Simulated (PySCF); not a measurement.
Members of one series of related molecules.

All values: PBE0/def2-SVPD (PySCF) at PBE0-D3(BJ)/def2-SVP geometries, gas phase, one conformer each. Core orbitals are frozen in the response; Δα² is half the sum of the squared differences of the principal polarisabilities. Atoms past krypton carry effective core potentials.

Question: Rank by dipole moment, highest first.
A. Ti(C5H4Me)I3 (`C[c-]12->[Ti+]345([I])([I])([I])<-[cH]([cH]->3[cH]->41)[cH]->52`)
B. Ti(C5H4Me)Me3 (`C[c-]12->[Ti+]345([CH3])([CH3])([CH3])<-[cH]([cH]->3[cH]->41)[cH]->52`)
C. Ti(C5H4Me)F3 (`C[c-]12->[Ti+]345([F])([F])([F])<-[cH]([cH]->3[cH]->41)[cH]->52`)
D. Ti(C5H4Me)(SMe)3 (`C[S][Ti+]1234([S]C)([S]C)<-[cH]5[cH]->1[cH]->2[c-]->3(C)[cH]->45`)
E. Ti(C5H4Me)(NH2)3 (`C[c-]12->[Ti+]345([NH2])([NH2])([NH2])<-[cH]([cH]->3[cH]->41)[cH]->52`)

Answer: A (4.53 D), C (3.87 D), D (3.08 D), B (1.32 D), E (0.24 D).

Question: Rank by HOMO–LUMO gap, highest first.
A. Ti(C5H4Me)I3 (`C[c-]12->[Ti+]345([I])([I])([I])<-[cH]([cH]->3[cH]->41)[cH]->52`)
B. Ti(C5H4Me)(NH2)3 (`C[c-]12->[Ti+]345([NH2])([NH2])([NH2])<-[cH]([cH]->3[cH]->41)[cH]->52`)
C. Ti(C5H4Me)F3 (`C[c-]12->[Ti+]345([F])([F])([F])<-[cH]([cH]->3[cH]->41)[cH]->52`)
D. Ti(C5H4Me)(SMe)3 (`C[S][Ti+]1234([S]C)([S]C)<-[cH]5[cH]->1[cH]->2[c-]->3(C)[cH]->45`)

Answer: B (5.99 eV), C (5.66 eV), D (4.47 eV), A (3.81 eV).

All values together:

| SMILES | formula | μ (D) | HOMO (eV) | LUMO (eV) | α (Å³) | Δα (Å³) | electrons | α per electron (Å³) |
| --- | --- | --- | --- | --- | --- | --- | --- | --- |
| C[c-]12->[Ti+]345([I])([I])([I])<-[cH]([cH]->3[cH]->41)[cH]->52 | C6H7I3Ti | 4.53 | -6.97 | -3.15 | 31.70 | 4.17 | 224 | 0.142 |
| C[c-]12->[Ti+]345([CH3])([CH3])([CH3])<-[cH]([cH]->3[cH]->41)[cH]->52 | C9H16Ti | 1.32 | -7.02 | -1.24 | 21.03 | 2.22 | 92 | 0.229 |
| C[c-]12->[Ti+]345([NH2])([NH2])([NH2])<-[cH]([cH]->3[cH]->41)[cH]->52 | C6H13N3Ti | 0.24 | -6.48 | -0.49 | 19.05 | 2.09 | 92 | 0.207 |
| C[c-]12->[Ti+]345([F])([F])([F])<-[cH]([cH]->3[cH]->41)[cH]->52 | C6H7F3Ti | 3.87 | -7.66 | -2.01 | 14.04 | 1.90 | 92 | 0.153 |
| C[S][Ti+]1234([S]C)([S]C)<-[cH]5[cH]->1[cH]->2[c-]->3(C)[cH]->45 | C9H16S3Ti | 3.08 | -6.58 | -2.11 | 30.96 | 2.35 | 140 | 0.221 |

Conformers: `C[c-]12->[Ti+]345([I])([I])([I])<-[cH]([cH]->3[cH]->41)[cH]->52` (singlet state); `C[c-]12->[Ti+]345([CH3])([CH3])([CH3])<-[cH]([cH]->3[cH]->41)[cH]->52` (singlet state); `C[c-]12->[Ti+]345([NH2])([NH2])([NH2])<-[cH]([cH]->3[cH]->41)[cH]->52` (singlet state); `C[c-]12->[Ti+]345([F])([F])([F])<-[cH]([cH]->3[cH]->41)[cH]->52` (singlet state); `C[S][Ti+]1234([S]C)([S]C)<-[cH]5[cH]->1[cH]->2[c-]->3(C)[cH]->45` (singlet state).

Time and hardware: 5 timed runs behind this (TDDFT PBE0/def2-SVPD; inputs of 17 to 29 atoms) took 54 s to 3.9 min of wall time each (median 2 min), on 2 threads of various AMD EPYC processors. The hosts were shared with other jobs.
